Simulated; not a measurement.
Results of a calculation; reference values are marked as such.
All-electron atom: the mendelevium ion Md2.25+ in [Rn] 5f11.75 7p1 (fractional occupations, a model configuration). Level of theory: scalar-relativistic Kohn-Sham, PBEsol, spin-unpolarised, spherical densities, point nucleus (a radial shooting solver on a logarithmic mesh with Libxc functionals).

Normalised radial functions P(r) = r R(r), r in bohr:

r	5s	5d	7p
0.002904	0.3280	0.0007	0.0063
0.003408	0.3373	0.0011	0.0080
0.003999	0.3408	0.0017	0.0101
0.004693	0.3365	0.0026	0.0127
0.005508	0.3223	0.0039	0.0160
0.006463	0.2957	0.0058	0.0199
0.007585	0.2546	0.0087	0.0246
0.008901	0.1968	0.0130	0.0301
0.01045	0.1213	0.0193	0.0364
0.01226	0.0284	0.0285	0.0433
0.01438	-0.0793	0.0416	0.0505
0.01688	-0.1961	0.0602	0.0575
0.01981	-0.3122	0.0859	0.0634
0.02325	-0.4134	0.1208	0.0671
0.02728	-0.4817	0.1665	0.0671
0.03201	-0.4965	0.2243	0.0617
0.03757	-0.4390	0.2941	0.0495
0.04409	-0.2982	0.3727	0.0296
0.05174	-0.0781	0.4531	0.0025
0.06071	0.1938	0.5228	-0.0294
0.07125	0.4638	0.5634	-0.0610
0.08428	0.6625	0.5496	-0.0855
0.09891	0.6881	0.4595	-0.0916
0.1161	0.5011	0.2803	-0.0738
0.1362	0.1126	0.0185	-0.0309
0.1598	-0.3815	-0.2908	0.0292
0.1876	-0.8115	-0.5810	0.0890
0.2201	-0.9886	-0.7658	0.1248
0.2583	-0.7889	-0.7645	0.1163
0.3031	-0.2283	-0.5360	0.0573
0.3557	0.5233	-0.1054	-0.0366
0.4175	1.2079	0.4320	-0.1304
0.4899	1.5998	0.9372	-0.1816
0.5749	1.6098	1.2777	-0.1603
0.6746	1.3139	1.3798	-0.0647
0.7917	0.8882	1.2562	0.0751
0.9291	0.4993	0.9878	0.2103
1.09	0.2323	0.6774	0.2928
1.279	0.0883	0.4057	0.2918
1.501	0.0269	0.2109	0.2005
1.762	0.0064	0.0941	0.0358
2.068	0.0011	0.0354	-0.1675
2.446	0.0001	0.0103	-0.3750
2.87	0.0000	0.0025	-0.5246
3.368	0.0000	0.0005	-0.5997
3.953	0.0000	0.0001	-0.5862
4.639	0.0000	0.0000	-0.4885
5.443	0.0000	0.0000	-0.3447
6.388	0.0000	0.0000	-0.2054
7.496	0.0000	0.0000	-0.1013
8.797	0.0000	0.0000	-0.0401
10.32	0.0000	0.0000	-0.0124
12.11	0.0000	0.0000	-0.0029

5s: eigenvalue -483.89 eV, 4 radial nodes at r = 0.0128, 0.0543, 0.141, 0.319 bohr, <r> = 0.555 bohr, 90 % of the charge inside 0.781 bohr. 5d: eigenvalue -169.62 eV, 2 radial nodes at r = 0.138, 0.368 bohr, <r> = 0.728 bohr, 90 % of the charge inside 1.06 bohr. 7p: eigenvalue -14.130 eV, 5 radial nodes at r = 0.0524, 0.148, 0.335, 0.729, 1.81 bohr, <r> = 3.87 bohr, 90 % of the charge inside 5.47 bohr.

The run behind this needed 0.17 s on one thread (processor not recorded).
